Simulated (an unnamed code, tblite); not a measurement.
Species of one formula, C₂H₁₀B₂ (singlet), each relaxed with PBE0-D4/def2-SVP in the unnamed code.

The xTB rows come from tblite. HSE06 is defined as in plane-wave codes, on full-range PBE exchange. Correlated methods freeze 4 core orbitals.

Other spin states weren't relaxed.

A:

Cartesian coordinates in Å:
```
B 0.008 -0.052 -0.037
B -0.234 1.389 0.999
C 1.151 -1.084 0.325
C -0.924 -0.268 -1.297
H 0.721 -2.089 0.472
H 1.725 -0.823 1.225
H 1.858 -1.176 -0.517
H -1.449 -1.235 -1.217
H -0.313 -0.329 -2.213
H -1.677 0.519 -1.440
H 0.480 1.549 1.957
H -1.106 2.173 0.718
H -0.759 0.203 1.072
H 0.518 1.222 -0.047
```

B:

```xyz
14

B    -0.6506    0.1927    0.8085
B     0.9708    0.3660    1.5130
C    -0.9355   -0.1716   -0.7014
C     0.2534   -0.3897   -1.6276
H    -1.5664    0.3748    1.5751
H     0.1872    1.2450    0.9348
H     1.9487    0.2040    0.8292
H     1.0599    0.6468    2.6804
H     0.1918   -0.6833    1.3985
H    -1.5936    0.6239   -1.0989
H    -1.5866   -1.0660   -0.6919
H     0.8966   -1.2125   -1.2774
H    -0.0660   -0.6370   -2.6519
H     0.8902    0.5068   -1.6904
```

C:

```xyz
14

B    -0.906   -0.340   -0.630
B     0.882   -0.283   -0.688
C    -1.757    0.195    0.588
C     1.775    0.306    0.473
H    -1.443   -0.823   -1.600
H     0.030   -1.214   -0.260
H     1.385   -0.733   -1.692
H    -0.054    0.571   -1.103
H    -2.456    0.975    0.244
H    -1.161    0.612    1.414
H    -2.383   -0.616    0.994
H     2.407    1.123    0.085
H     2.471   -0.466    0.841
H     1.210    0.693    1.333
```

Q: Estimate their order by electronic energy at CCSD(T)/def2-TZVP, counted from the lowest.

A: A (0.0) < C (4.8) < B (47.0), in kJ/mol.

Q: Do the other levels pick the same lowest one?

A: Not GFN2-xTB. Energies above each level's lowest (kJ/mol):

| level | A | B | C |
| --- | --- | --- | --- |
| GFN1-xTB | 0.0 | 80.3 | 3.4 |
| GFN2-xTB | 10.1 | 0.0 | 13.0 |
| HF/STO-3G | 0.0 | 41.7 | 3.5 |
| HF/def2-TZVP | 0.0 | 45.0 | 3.3 |
| PBE-D4/def2-SVP | 0.0 | 48.2 | 3.3 |
| PBE-D4/def2-TZVP | 0.0 | 49.0 | 3.4 |
| r2SCAN-D4/def2-TZVP | 0.0 | 51.6 | 4.8 |
| PBE0-D4/def2-SVP | 0.0 | 48.5 | 3.5 |
| PBE0-D4/def2-TZVP | 0.0 | 48.8 | 3.7 |
| r2SCAN0-D4/def2-TZVP | 0.0 | 50.6 | 4.5 |
| HSE06-D4/def2-TZVP | 0.0 | 48.8 | 3.6 |
| BHLYP-D4/def2-TZVP | 0.0 | 47.6 | 4.0 |
| RPA@PBE/def2-TZVP | 0.0 | 43.5 | 4.9 |
| MP2/def2-TZVP | 0.0 | 48.7 | 5.2 |
| CCSD/def2-TZVP | 0.0 | 46.9 | 4.6 |
| CCSD(T)/def2-TZVP | 0.0 | 47.0 | 4.8 |
Point groups (tolerance 0.1 Å): A not assigned, B Cs, C C2v.

Time and hardware: 39 timed runs behind this (inputs of 14 atoms), on Arm Neoverse V1. Of these: PBE0-D4/def2-SVP single point in the unnamed code (3 runs), 1.5 to 1.6 s each on 2 threads; BHLYP-D4/def2-TZVP single point in the unnamed code (3 runs), 2.9 to 3 s each on 2 threads; PBE-D4/def2-TZVP single point in the unnamed code (3 runs), 3.1 to 3.3 s each on 2 threads; r2SCAN-D4/def2-TZVP single point in the unnamed code (3 runs), 4.6 to 4.7 s each on 2 threads; CCSD(T)/def2-TZVP single point in the unnamed code (3 runs), 52 to 58 s each on 2 threads. Each time covers all that its run computed. The hosts were shared with other jobs. The unnamed code was a development build.
